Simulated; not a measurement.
Os4+, 72 electrons, occupied as [Xe] 4f14 5d3 6s1 (not the ground configuration).

All-electron calculation, scalar-relativistic Kohn-Sham, LDA (Slater exchange, VWN5 correlation), spin-polarised, spherical densities, finite nucleus; open shells are filled with parallel spins first (spin-orbit coupling, left out, can overturn this in heavy ions); Fermi nuclear charge, rms radius 5.4126 fm. Program: a radial shooting solver on a logarithmic mesh with Libxc functionals.

Energy parts (eV):
part                       energy
total                  -469046.48
kinetic                 519540.49
electron-nucleus      -1158912.13
Hartree                 179216.49
exchange-correlation     -8891.32

Orbitals (lengths in bohr, moments of r in powers of bohr; r(max) is where P^2 peaks):
orbital,occ.,eigenvalue (eV),<r>,<r^4>,r(max),<1/r>
1s up,1,-73835.71,0.01775,5.135e-07,0.01104,90.35
1s down,1,-73835.68,0.01775,5.135e-07,0.01104,90.35
2s up,1,-12903.55,0.07495,0.00007643,0.06345,21.15
2s down,1,-12903.32,0.07495,0.00007643,0.06345,21.15
2p up,3,-11250.48,0.06729,0.00006068,0.05220,19.05
2p down,3,-11250.29,0.06729,0.00006068,0.05220,19.05
3s up,1,-3041.144,0.1941,0.002793,0.1789,7.838
3s down,1,-3041.021,0.1941,0.002793,0.1789,7.838
3p up,3,-2555.537,0.1946,0.003024,0.1775,7.208
3p down,3,-2555.408,0.1946,0.003024,0.1775,7.208
3d up,5,-2011.083,0.1763,0.002329,0.1444,6.803
3d down,5,-2010.904,0.1763,0.002329,0.1444,6.803
4s up,1,-680.8910,0.4321,0.06441,0.4049,3.346
4s down,1,-680.6387,0.4321,0.06438,0.4050,3.346
4p up,3,-521.4716,0.4597,0.08594,0.4252,3.033
4p down,3,-521.2132,0.4596,0.08583,0.4252,3.033
4d up,5,-323.2453,0.4893,0.1232,0.4346,2.707
4d down,5,-322.9344,0.4890,0.1227,0.4346,2.708
4f up,7,-102.7822,0.5554,0.3122,0.4048,2.243
4f down,7,-102.2939,0.5528,0.3019,0.4046,2.249
5s up,1,-142.0239,0.9977,1.800,0.9114,1.347
5s down,1,-140.2325,0.9929,1.763,0.9087,1.355
5p up,3,-100.5974,1.144,3.228,1.024,1.152
5p down,3,-98.3762,1.137,3.149,1.019,1.161
5d up,3,-52.4928,1.510,10.74,1.286,0.8519
5d down,0,-49.7005,1.505,10.81,1.275,0.8581
6s up,1,-43.9548,2.262,45.06,2.108,0.5705
6s down,0,-41.3379,2.302,48.98,2.123,0.5589
6p up,0,-33.6436,2.647,85.09,2.474,0.4862
6p down,0,-31.5589,2.727,96.63,2.521,0.4685
7s up,0,-20.1588,4.277,559.1,4.214,0.3060
7s down,0,-19.4937,4.393,622.6,4.333,0.2977

The highest occupied level is 6s up at -43.955 eV. The configuration is held as typed, so some empty levels lie below it. The spin density at the nucleus is 196.7 e/bohr^3 (1s 0.4, 2s -1.1, 3s 0.0, 4s 0.7, 5s -16.0, 6s 212.7). Spin moment in Bohr magnetons: 4.

The run behind this took 0.38 s of wall time on one thread (processor not recorded).
